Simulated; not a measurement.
## A relaxation, step by step

CH4BClO, singlet, PBE0-D4/def2-TZVP. Settings:

```yaml
hamiltonian: {xc: pbe0, dispersion: d4}
relax: {f_tol: 0.005, max_steps: 200}
```

Start, a step off a saddle point along its unstable mode:

B1  (-0.570, -0.225, -0.639)
C2  (0.404, 0.368, 0.506)
O3  (-0.359, -1.543, -0.748)
H4  (0.258, -1.160, -0.026)
Cl5  (-1.633, 0.907, -1.449)
H6  (-0.260, 0.792, 1.252)
H7  (1.012, 1.111, 0.000)
H8  (1.147, -0.250, 1.103)
(Å)

```tsv
step	energy less the last (meV)	largest force component (eV/Å)
1	1651.9	3.212
2	1090.5	2.902
3	543.3	1.758
4	185.1	0.771
5	33.9	0.502
6	18.4	0.317
7 (rejected trial)	174.0	2.004
8	2.0	0.093
9	0.1	0.035
10	0.0	0.019
11	0.0	0.001
```

Step 3, positions (Å) and forces (eV/Å):

```
atom       x       y       z      Fx      Fy      Fz
  B1  -0.537  -0.187  -0.597   0.015   0.707   0.209
  C2   0.395   0.461   0.519  -0.146  -0.065  -0.173
  O3  -0.400  -1.522  -0.788   1.377   0.926   1.632
  H4   0.305  -1.486  -0.057  -1.089  -1.758  -1.549
 Cl5  -1.651   0.846  -1.479  -0.099  -0.237  -0.164
  H6  -0.198   0.931   1.302  -0.084   0.081   0.112
  H7   1.031   1.237   0.097   0.094   0.129  -0.055
  H8   1.055  -0.281   1.003  -0.068   0.217  -0.014
```

Step 4, positions (Å) and forces (eV/Å):

```json
{"atom": "B1", "x": "-0.517", "y": "-0.152", "z": "-0.565", "Fx": "-0.036", "Fy": "-0.007", "Fz": "-0.078"}
{"atom": "C2", "x": "0.397", "y": "0.497", "z": "0.529", "Fx": "-0.006", "Fy": "0.608", "Fz": "0.138"}
{"atom": "O3", "x": "-0.401", "y": "-1.491", "z": "-0.784", "Fx": "0.551", "Fy": "0.637", "Fz": "0.748"}
{"atom": "H4", "x": "0.293", "y": "-1.672", "z": "-0.115", "Fx": "-0.557", "Fy": "-0.765", "Fz": "-0.771"}
{"atom": "Cl5", "x": "-1.659", "y": "0.816", "z": "-1.495", "Fx": "0.017", "Fy": "-0.184", "Fz": "-0.021"}
{"atom": "H6", "x": "-0.197", "y": "0.977", "z": "1.329", "Fx": "0.195", "Fy": "-0.160", "Fz": "-0.286"}
{"atom": "H7", "x": "1.047", "y": "1.287", "z": "0.110", "Fx": "-0.254", "Fy": "-0.287", "Fz": "0.139"}
{"atom": "H8", "x": "1.038", "y": "-0.262", "z": "0.991", "Fx": "0.089", "Fy": "0.158", "Fz": "0.131"}
```

Step 6, positions (Å) and forces (eV/Å):

| atom | x | y | z | Fx | Fy | Fz |
| --- | --- | --- | --- | --- | --- | --- |
| B1 | -0.469 | -0.154 | -0.544 | -0.138 | 0.150 | 0.215 |
| C2 | 0.410 | 0.535 | 0.548 | 0.094 | 0.082 | 0.068 |
| O3 | -0.425 | -1.474 | -0.804 | 0.317 | -0.200 | 0.187 |
| H4 | 0.235 | -1.878 | -0.223 | -0.245 | -0.100 | -0.290 |
| Cl5 | -1.637 | 0.800 | -1.454 | -0.059 | 0.037 | -0.140 |
| H6 | -0.218 | 1.016 | 1.307 | 0.031 | 0.012 | -0.102 |
| H7 | 1.031 | 1.319 | 0.106 | -0.044 | 0.036 | 0.031 |
| H8 | 1.074 | -0.164 | 1.063 | 0.045 | -0.016 | 0.030 |

Last step (11):

```json
{"atom": "B1", "x (Å)": "-0.4658", "y (Å)": "-0.1596", "z (Å)": "-0.5158"}
{"atom": "C2", "x (Å)": "0.4171", "y (Å)": "0.5471", "z (Å)": "0.5638"}
{"atom": "O3", "x (Å)": "-0.4301", "y (Å)": "-1.4761", "z (Å)": "-0.8103"}
{"atom": "H4", "x (Å)": "0.2085", "y (Å)": "-1.9588", "z (Å)": "-0.2790"}
{"atom": "Cl5", "x (Å)": "-1.6213", "y (Å)": "0.7963", "z (Å)": "-1.4563"}
{"atom": "H6", "x (Å)": "-0.2176", "y (Å)": "1.0409", "z (Å)": "1.3052"}
{"atom": "H7", "x (Å)": "1.0134", "y (Å)": "1.3395", "z (Å)": "0.1024"}
{"atom": "H8", "x (Å)": "1.0956", "y (Å)": "-0.1293", "z (Å)": "1.0901"}
```

The run took about 20 s on 2 CPU threads of an Intel Xeon 6975P-C (shared host).
